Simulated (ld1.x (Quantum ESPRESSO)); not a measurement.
How hard is this nitrogen PAW potential?

- Element: nitrogen
- Generator: ld1.x (Quantum ESPRESSO) 7.5
- Type: PAW
- Functional: LDA (PZ)
- Relativity: non-relativistic
- Frozen core: [He]
- Valence charge: 5
- Reference configuration: 2s2 2p3
- Partial waves: 2s (bound): rcut 0.65, rcutus 0.90 bohr; 2s channel at 1.05 Ry: rcut 0.65, rcutus 0.90 bohr; 2p (bound): rcut 2.25, rcutus 2.65 bohr; 2p channel at 2.55 Ry: rcut 2.25, rcutus 2.65 bohr
- Local potential: all-electron potential smoothed inside 1.50 bohr (lloc = -1)
- Core correction: Bessel-smoothed model core inside 0.95 bohr
- Augmentation charge: BESSEL, radius 0.50 bohr

The pseudo-atom Hamiltonian at the reference potential is diagonalised in spherical Bessel functions j_l(qr) that vanish at 20 bohr, with q² up to the cutoff. All-electron valence levels (Ry): 2s -1.3522, 2p -0.5326.

Task: How do the lowest levels (Ry) of each channel move with the cutoff, and are there ghosts?

Result:

```tsv
cutoff (Ry)	s #1	s #2	p #1	d #1	f #1	Σ f·Δε (mRy)
8	-1.3221	-0.0076	-0.5248	0.0777	0.1198	83.6
12	-1.3260	-0.0078	-0.5325	0.0777	0.1198	53.0
18	-1.3310	-0.0080	-0.5326	0.0777	0.1198	42.6
25	-1.3396	-0.0083	-0.5326	0.0777	0.1198	25.3
30	-1.3453	-0.0084	-0.5326	0.0777	0.1198	14.0
40	-1.3510	-0.0087	-0.5326	0.0777	0.1198	2.5
50	-1.3520	-0.0087	-0.5326	0.0777	0.1198	0.6
60	-1.3520	-0.0087	-0.5326	0.0777	0.1198	0.4
400	-1.3523	-0.0087	-0.5326	0.0777	0.1198	0.0
```

Result: no extra level below or beside the all-electron valence levels (s, p, d, f tested); 10 mRy is reached at 35 Ry and 1 mRy at 50 Ry.

Test run stopped at test 3 of 9 (negative rho).

Cost: the calculation behind this needed 0.93 s of wall time on one thread (processor not recorded).
